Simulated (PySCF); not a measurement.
**Structure elucidation problem**

Molecular formula: C₂H₉B₂NO. Simulated spectra:

1H NMR (400 MHz, computed): δ 7.37 (br s, 1H), 5.21 (br, 1H), 5.14 (br, 2H), 3.14 (s, 3H), 2.97 (s, 2H).

13C{1H} NMR (computed): δ 62.7, 57.1.

How the numbers were obtained: J: B3LYP/pcJ-1 (spin–dipole term only in couplings to heteroatoms), GIAO HF/pcSseg-2 shieldings, PBE0-D3(BJ)/def2-SVP structure, in PySCF 2.14 (no relativistic terms, averaged over atoms made equivalent by symmetry, fast rotation or ring inversion, no solvent model, one conformer).

References, each an isolated molecule treated in the same way: 1H and 13C vs TMS.

Propose a structure and justify it.

## Answers


- 2 carbon signals for 2 carbons: no two carbons are equivalent.
- Carbon types of the structure: 1 × CH2, 1 × CH3, leaving 4 H on heteroatoms.
- δC 62.7: sp3 CH2 bonded to B and O; deshielded by the electronegative neighbour.
- δC 57.1: methyl carbon bonded to O; pulled downfield by the heteroatom.
- δH 7.37: hydrogen on a nitrogen bonded to 2 B; exchangeable, gas-phase position.
- δH 5.21: hydrogen on a boron bonded to C, N.
- δH 5.14: hydrogen on a boron bonded to N.
- δH 3.14: hydrogen on a methyl carbon bonded to O; its carbon carries O, hence the downfield position.
- δH 2.97: hydrogen on an sp3 CH2 bonded to B and O; its carbon carries O, hence the downfield position.

Structure: `BNBCOC`.

This is the structure that produced the data.

OH/NH shifts are gas-phase values; hydrogen bonding in solution moves them, usually downfield. Hydrogens on boron are broadened and split by 11B (spin 3/2, 80 %) and 10B (spin 3). A carbon bonded to boron is broadened by the quadrupolar boron nucleus and is often missing from a measured spectrum. Shifts are as computed, not scaled to solution data. Of 1309 compounds with measured shifts, 239 miss one by over three times the rms of a fit or turn the order of signals round; such compounds aren't used in these exercises. Couplings to exchangeable protons are dropped. Vicinal couplings across rotatable single bonds and in flexible rings belong to the one computed conformer; a conformer average would change them.

Wall times with 15 atoms in the input: B3LYP/pcJ-1 indirect spin-spin coupling, 70 s; HF/pcSseg-2 NMR shielding, 73 s. They ran on one thread of Arm Neoverse V1. Each time covers all that its run computed. The hosts were shared, so the times are rough.
